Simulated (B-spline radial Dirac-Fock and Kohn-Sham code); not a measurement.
# Neutral polonium: differential elastic cross section for electrons at 752 eV

Model: relativistic (Dirac) partial waves in the static field of the Dirac-Fock atom with Furness-McCarthy exchange, without polarisation or absorption potentials. Program: a radial finite-basis atomic code.

```tsv
θ (°)	dσ/dΩ (Å²/sr)	Sherman function
0	47.5	0.000
10	7.51	-0.001
20	0.945	-0.012
30	0.287	0.015
40	0.201	0.060
50	0.109	0.050
60	0.0235	-0.172
70	0.0363	-0.118
80	0.0898	0.040
90	0.0768	0.116
100	0.0163	0.284
110	0.0138	-0.401
120	0.0836	-0.151
130	0.121	-0.099
140	0.0649	-0.098
150	0.00457	-0.308
160	0.0620	0.006
170	0.212	0.001
180	0.293	0.000
```

The total elastic cross section is 3.72 Å², the first transport cross section 0.875 Å² and the second, weighted with (3/2) sin²θ, 0.953 Å². The mean deflection is ⟨1 − cos θ⟩ = 0.236, and 9.9 % of the collisions scatter beyond 90°.

On this grid of angles the cross section has minima near 60°, 110°, 150°, from interference among the few low partial waves with large phase shifts.

Values without a named source are computed, but for edge energies of neutral atoms, which are taken from tables.
